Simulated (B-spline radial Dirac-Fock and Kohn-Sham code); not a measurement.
## Auger decay of the 3s hole in Am

System: the Am atom, [Rn] 5f7 7s2.

Calculated with a radial finite-basis atomic code, using independent-particle radiative and Coulomb Auger rates from relativistic LDA hole-state orbitals, with Dirac-Fock energies. Kinetic energies are configuration averages from the vacuum level; the two-hole energies are estimated from single-hole states.

| transition | kinetic energy (eV) | width (meV) | share (%) |
| --- | --- | --- | --- |
| M1-M2O2 | 66.04 | 341 | 1.7 |
| M1-M2O3 | 134.9 | 395 | 2.0 |
| M1-M3N3 | 216.1 | 750 | 3.8 |
| M1-M2O5 | 256.2 | 284 | 1.4 |
| M1-M4N1 | 362.4 | 540 | 2.7 |
| M1-M3N5 | 549.1 | 517 | 2.6 |
| M1-M5N1 | 567.4 | 731 | 3.7 |
| M1-M3N6 | 921.7 | 4270 | 21.6 |
| M1-M3N7 | 936.3 | 5120 | 25.9 |
| M1-M5N3 | 1028.7 | 250 | 1.3 |
| M1-M3O1 | 1032.7 | 235 | 1.2 |
| M1-M3O2 | 1106.0 | 243 | 1.2 |
| M1-M5N4 | 1310.1 | 256 | 1.3 |
| M1-M5N5 | 1363.4 | 341 | 1.7 |
| M1-M5N6 | 1735.7 | 251 | 1.3 |
| M1-M5N7 | 1751.2 | 370 | 1.9 |

Coster-Kronig rates are the weakest part of this model and often come out 1.5 to 2.5 times too large. The listed channels hold 75 % of the non-radiative rate. Summed by principal shells, of 19.7 eV in all: MMN 74.5 %, MMO 15.0 %, MNN 6.5 %, MNO 1.8 %, MMP 1.7 %.
